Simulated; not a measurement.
Values are calculated unless marked as measured or tabulated.
Dipole-allowed excitations along the series with 86 electrons in [Rn]. Code: a radial shooting solver on a logarithmic mesh with Libxc functionals. Model: scalar-relativistic Kohn-Sham, LB94 model potential, spin-unpolarised, spherical densities, finite nucleus; Fermi nuclear charge, rms radius of each element as measured or else 0.836 A^(1/3) + 0.57 fm. Time-dependent linear response with the Hartree and adiabatic LDA kernel, continuum included through the Sternheimer equations, no spin-orbit coupling, so fine structure and intercombination lines are absent. Lines are the poles of the dipole polarisability below minus the highest occupied eigenvalue, found on a grid refined at the orbital gaps; the lowest seven at most are given, and weak or close lines can be missed. The first line takes the name of the lowest orbital gap if no other gap lies below it; otherwise a line is named after a gap within 0.6 % of it, if that gap stands alone.

[
 {"species": "Fr+", "-e(HOMO) (eV)": "22.723", "lowest orbital gap (eV)": "6p-7s 12.034", "first line (eV)": "12.152 (6p-7s)", "f": "0.523", "strongest line (eV)": "15.643 (unassigned)", "its f": "3.49", "static alpha (bohr^3)": "19.90"},
 {"species": "Ra2+", "-e(HOMO) (eV)": "34.563", "lowest orbital gap (eV)": "6p-7s 16.390", "first line (eV)": "16.509 (6p-7s)", "f": "0.463", "strongest line (eV)": "20.086 (unassigned)", "its f": "4.78", "static alpha (bohr^3)": "13.64"},
 {"species": "Ac3+", "-e(HOMO) (eV)": "47.678", "lowest orbital gap (eV)": "6p-6d 20.399", "first line (eV)": "21.073 (6p-7s)", "f": "0.321", "strongest line (eV)": "24.133 (unassigned)", "its f": "6.02", "static alpha (bohr^3)": "10.04"}
]

Timing: 3 timed runs behind this needed 13 to 19 s of wall time each, on one thread (processor not recorded).
